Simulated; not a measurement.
Species: Dy4+. Configuration: [Kr] 4d10 4f8 5p6 5d2 (not the ground configuration). All-electron calculation, scalar-relativistic Kohn-Sham, Wu-Cohen GGA, spin-polarised, spherical densities, point nucleus; open shells are filled with parallel spins first (spin-orbit coupling, left out, can overturn this in heavy ions). Program: a radial shooting solver on a logarithmic mesh with Libxc functionals.

Normalised radial functions P(r) = r R(r), r in bohr:

r,4d down,4f up
0.002384,0.0001,0.0000
0.003642,0.0004,0.0000
0.00561,0.0012,0.0000
0.008573,0.0036,0.0000
0.01321,0.0114,0.0001
0.02018,0.0338,0.0005
0.03083,0.0934,0.0024
0.0475,0.2347,0.0102
0.07258,0.4878,0.0386
0.1118,0.7746,0.1286
0.1708,0.7230,0.3436
0.2631,-0.0777,0.7202
0.4021,-1.1567,1.0865
0.6193,-1.3600,1.1403
0.9464,-0.6841,0.8236
1.458,-0.1426,0.3945
2.228,-0.0100,0.1128
3.431,-0.0001,0.0136
5.243,0.0000,0.0005

4d down: eigenvalue -211.52 eV, 1 radial node at r = 0.255 bohr, <r> = 0.605 bohr, 90 % of the charge inside 0.907 bohr. 4f up: eigenvalue -64.743 eV, 0 radial nodes, <r> = 0.742 bohr, 90 % of the charge inside 1.23 bohr.

Run time: the calculation behind this needed 0.25 s of wall time on one thread (processor not recorded).
